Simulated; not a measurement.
Reactions of C2H9NSi2, SMILES `C[Si]1(N)C[SiH2]1`.

Calculated with an electronic-structure code (gas phase, PBE0-D4/def2-TZVP geometries, no zero-point term in ΔE). CBS: MP2 limit from def2 TZ/QZ plus the TZ coupled-cluster correction, frozen cores. This one scheme is used for every species. Functionals use def2-TZVPP. For As outer-core shells are correlated without core-valence functions, which leaves a few kJ/mol of doubt a bond. Scalar relativity is left out up to krypton. Each species was taken in one conformer, which may not be the lowest. Close contacts that the SMILES don't draw, and that count in the energies: H···Si 1.65 Å in `C[Si]1(N)C[SiH2]1`; H···Si 1.62 Å in `C[Si]1(Cl)C[SiH2]1`.

| reaction | CCSD(T)/CBS(def2) (kcal/mol) |
| --- | --- |
| `C[Si]1(N)C[SiH2]1` + H₂ → `N[SiH]1C[SiH2]1` + CH₄ | -7.9 |
| `C[Si]1(N)C[SiH2]1` + H₂O → `N[Si]1(O)C[SiH2]1` + CH₄ | -26.6 |
| `C[Si]1(N)C[SiH2]1` → `NC1C[SiH2][SiH2]1` | 22.5 |
| `C[Si]1(N)C[SiH2]1` → `C=C(N)[SiH2][SiH3]` | ? |
| `C[Si]1(N)C[SiH2]1` + `NCF` → `CNCF` + `N[SiH]1C[SiH2]1` | 15.5 |
| `C[Si]1(N)C[SiH2]1` + `N[AsH]O` → `CN[AsH]O` + `N[SiH]1C[SiH2]1` | 16.0 |
| `C[Si]1(N)C[SiH2]1` + `B[SiH2]Cl` → `C[Si]1(Cl)C[SiH2]1` + `B[SiH2]N` | ? |

(1) Fill in the missing values. (Estimate.)

Largest T1 diagnostic: 0.013, for `C=C(N)[SiH2][SiH3]`.

## Answers

(1) Computed: `C[Si]1(N)C[SiH2]1` → `C=C(N)[SiH2][SiH3]`: +23.3 kcal/mol; `C[Si]1(N)C[SiH2]1` + `B[SiH2]Cl` → `C[Si]1(Cl)C[SiH2]1` + `B[SiH2]N`: +2.9 kcal/mol.

Wall-clock times of runs on species here (2 to 14 atoms): PBE0-D4/def2-TZVPP single point (15 runs), 0.05 to 4.6 s each; PBE0-D4/def2-TZVP relaxation (15 runs), 0.15 to 87 s each; CCSD(T)/def2-TZVPP single point (15 runs), 0.1 s to 14 min each; PBE0-D4/def2-TZVP vibrational analysis (11 runs), 0.15 s to 5.2 min each. They ran on 2 to 4 threads of various AMD EPYC, Arm Neoverse and Intel Xeon processors (where recorded). Some hosts were shared, and the program was a development build.
